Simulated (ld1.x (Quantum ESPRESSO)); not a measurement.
**LDA (PZ) PAW dataset for silicon, scalar-relativistic all-electron reference.**

- Element: Si (Z = 14)
- Generator: ld1.x (Quantum ESPRESSO) 7.5
- Type: PAW
- Functional: LDA (PZ)
- Relativity: scalar-relativistic
- Frozen core: [Ne]
- Valence charge: 4
- Reference configuration: 3s2 3p2
- Partial waves: 3s (bound): rcut 1.20, rcutus 1.25 bohr; 3s channel at 4.5 Ry: rcut 1.20, rcutus 1.25 bohr; 3p (bound): rcut 2.00, rcutus 2.15 bohr; 3p channel at 0.1 Ry: rcut 2.00, rcutus 2.15 bohr; 3d channel at 0.05 Ry: rcut 2.00, rcutus 2.40 bohr; 3d channel at 0.4 Ry: rcut 2.00, rcutus 2.40 bohr
- Local potential: all-electron potential smoothed inside 1.55 bohr (lloc = -1)
- Core correction: a·sin(br)/r model core, default radius (ld1.x builds one for every PAW set, though the input has nlcc=.false.)
- Augmentation charge: PSQ, radius 0.85 bohr

All-electron outer shells of the reference configuration (LDA (PZ), scalar-relativistic, ld1.x):

```tsv
shell	level (eV)	outermost node (bohr)	outermost maximum (bohr)
2s	-138.73	0.15	0.45
2p	-95.60	–	0.39
3s	-10.88	0.72	1.77
3p	-4.17	0.72	2.14
```

(1) Does this generation succeed?

## Answers

(1) No. ld1.x (Quantum ESPRESSO) 7.5 stopped with "new_paw_hamiltonian: negative rho": the spherical valence density built from the smooth waves and the augmentation charge turned negative at some radius.

The calculation behind this lasted 0.17 s of wall time on one thread (processor not recorded).
